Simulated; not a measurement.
Reactions of CH7BOSi2 (`OB[SiH]1C[SiH2]1`).

Isolated molecules relaxed with PBE0-D4/def2-TZVP; ΔE leaves out vibrations. CCSD(T)/CBS is the MP2 limit (def2-TZVPP, def2-QZVPP) plus CCSD(T) − MP2 in def2-TZVPP, frozen cores. Functionals use def2-TZVPP. For Ga, Ge, Se outer-core shells are correlated without core-valence functions, which leaves a few kJ/mol of doubt a bond. Scalar relativity is left out up to krypton. One conformer a species, not always the lowest.

| reaction | CCSD/CBS(def2) (kcal/mol) | PBE0-D4 (kcal/mol) | CCSD(T)/CBS(def2) (kcal/mol) |
| --- | --- | --- | --- |
| `OB[SiH]1C[SiH2]1` + `N=C[SiH2]F` → `F[SiH2][SiH]1C[SiH2]1` + `N=CBO` | -10.3 | -10.7 | -10.3 |
| `OB[SiH]1C[SiH2]1` + `C[SiH](O)[O][GeH2][OH]` → `CB[SiH]1C[SiH2]1` + `[OH][GeH2][O][SiH](O)O` | -3.2 | -4.5 | -4.9 |
| `OB[SiH]1C[SiH2]1` + `CS[SiH3]` → `OBCS[SiH3]` + `C1[SiH2][SiH2]1` | -3.7 | -1.7 | -3.1 |
| `OB[SiH]1C[SiH2]1` + `CCB[SeH]` → `[SeH][SiH]1C[SiH2]1` + `CCBBO` | 11.0 | 12.0 | 12.1 |
| `OB[SiH]1C[SiH2]1` + `CS[SiH2]BCl` → `ClB[SiH]1C[SiH2]1` + `CS[SiH2]BO` | -0.5 | -1.6 | -1.1 |
| `OB[SiH]1C[SiH2]1` + `[GaH2][GeH3]` → `C1[SiH2][SiH2]1` + `O[BH][GaH][GeH3]` | 1.9 | 3.8 | 2.3 |

Largest T1 diagnostic: 0.015, for `ClB[SiH]1C[SiH2]1`.

Wall-clock times of runs on species here: CCSD(T)/def2-TZVPP single point (18 runs), 6.5 s to 14 min each. They ran on 2 to 4 threads of various AMD EPYC, Arm Neoverse and Intel Xeon processors (where recorded), plus one NVIDIA H100 GPU for 2 of the runs. Some shared hosts and GPUs; development build.
